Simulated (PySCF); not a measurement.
C7H4N, doublet, at a GFN2-xTB geometry; CCSD/STO-3G in PySCF.

A correct input:

PySCF was given this input:
```python
from pyscf import gto, scf, cc

mol = gto.M(
    atom='''
N     3.126950    0.178478   -0.060502
C     1.982324    0.110144   -0.038489
C     0.574650    0.009769   -0.012146
C    -0.022601   -1.264704   -0.055920
C    -1.379787   -1.303486   -0.027935
C    -2.202342   -0.216840    0.038547
C    -1.600736    1.041603    0.081511
C    -0.223946    1.150509    0.056224
H     0.593193   -2.149387   -0.108866
H    -3.277150   -0.311440    0.057860
H    -2.216982    1.926998    0.134499
H     0.246913    2.122513    0.089274
''',
    basis='sto-3g',
    charge=0,
    spin=1,
    verbose=4,
)

mf = scf.UHF(mol)
mf.kernel()

mycc = cc.CCSD(mf)
mycc.kernel()
print('E(CCSD) = %.10f' % mycc.e_tot)
```

It converges to -318.32985 Eh.

Edit:
```diff
     atom='''
-N     3.126950    0.178478   -0.060502
-C     1.982324    0.110144   -0.038489
-C     0.574650    0.009769   -0.012146
-C    -0.022601   -1.264704   -0.055920
-C    -1.379787   -1.303486   -0.027935
-C    -2.202342   -0.216840    0.038547
-C    -1.600736    1.041603    0.081511
-C    -0.223946    1.150509    0.056224
-H     0.593193   -2.149387   -0.108866
-H    -3.277150   -0.311440    0.057860
-H    -2.216982    1.926998    0.134499
-H     0.246913    2.122513    0.089274
+N     3.12695017    0.17847810   -0.06050207
+C     1,98232424    0.11014393   -0.03848908
+C     0.57465005    0.00976876   -0.01214601
+C    -0.02260068   -1.26470428   -0.05592038
+C    -1.37978701   -1.30348574   -0.02793518
+C    -2.20234233   -0.21683998    0.03854687
+C    -1.60073616    1.04160324    0.08151083
+C    -0.22394564    1.15050894    0.05622447
+H     0.59319330   -2.14938652   -0.10886638
+H    -3.27715040   -0.31144000    0.05785957
+H    -2.21698202    1.92699796    0.13449851
+H     0.24691311    2.12251269    0.08927376
 ''',
```

### Question
What happens when this is run?

### Answer
A coordinate of atom 2 has a decimal comma. PySCF takes the comma as a separator and, without an error, places that carbon at (1.0, 98232424.0, 0.11) Å, far from the rest of the molecule. For this broken structure UHF doesn't converge in 50 cycles, and neither does the CCSD built on it: `UCCSD not converged`.

Edit:
```diff
     atom='''
-N     3.126950    0.178478   -0.060502
-C     1.982324    0.110144   -0.038489
-C     0.574650    0.009769   -0.012146
-C    -0.022601   -1.264704   -0.055920
-C    -1.379787   -1.303486   -0.027935
-C    -2.202342   -0.216840    0.038547
-C    -1.600736    1.041603    0.081511
-C    -0.223946    1.150509    0.056224
-H     0.593193   -2.149387   -0.108866
-H    -3.277150   -0.311440    0.057860
-H    -2.216982    1.926998    0.134499
-H     0.246913    2.122513    0.089274
+N     3.12695017    0.17847810   -0.06050207
+C     1.98232424    0.11014393
+C     0.57465005    0.00976876   -0.01214601
+C    -0.02260068   -1.26470428   -0.05592038
+C    -1.37978701   -1.30348574   -0.02793518
+C    -2.20234233   -0.21683998    0.03854687
+C    -1.60073616    1.04160324    0.08151083
+C    -0.22394564    1.15050894    0.05622447
+H     0.59319330   -2.14938652   -0.10886638
+H    -3.27715040   -0.31144000    0.05785957
+H    -2.21698202    1.92699796    0.13449851
+H     0.24691311    2.12251269    0.08927376
 ''',
```

### Question
What does the program do after this edit?

### Answer
The z coordinate of atom 2 was lost. The program stops before any SCF cycle: `ValueError: Coordinates error in C     1.98232424    0.11014393`.

Edit:
```diff
     atom='''
-N     3.126950    0.178478   -0.060502
-C     1.982324    0.110144   -0.038489
-C     0.574650    0.009769   -0.012146
-C    -0.022601   -1.264704   -0.055920
-C    -1.379787   -1.303486   -0.027935
-C    -2.202342   -0.216840    0.038547
-C    -1.600736    1.041603    0.081511
-C    -0.223946    1.150509    0.056224
-H     0.593193   -2.149387   -0.108866
-H    -3.277150   -0.311440    0.057860
-H    -2.216982    1.926998    0.134499
-H     0.246913    2.122513    0.089274
+N     3.12695017    0.17847810   -0.06050207
+Cc     1.98232424    0.11014393   -0.03848908
+C     0.57465005    0.00976876   -0.01214601
+C    -0.02260068   -1.26470428   -0.05592038
+C    -1.37978701   -1.30348574   -0.02793518
+C    -2.20234233   -0.21683998    0.03854687
+C    -1.60073616    1.04160324    0.08151083
+C    -0.22394564    1.15050894    0.05622447
+H     0.59319330   -2.14938652   -0.10886638
+H    -3.27715040   -0.31144000    0.05785957
+H    -2.21698202    1.92699796    0.13449851
+H     0.24691311    2.12251269    0.08927376
 ''',
```

### Question
Predict the outcome of the edited job.

### Answer
The element symbol of atom 2 was typed as Cc. The program stops before any SCF cycle: `RuntimeError: Unsupported atom symbol CC`.
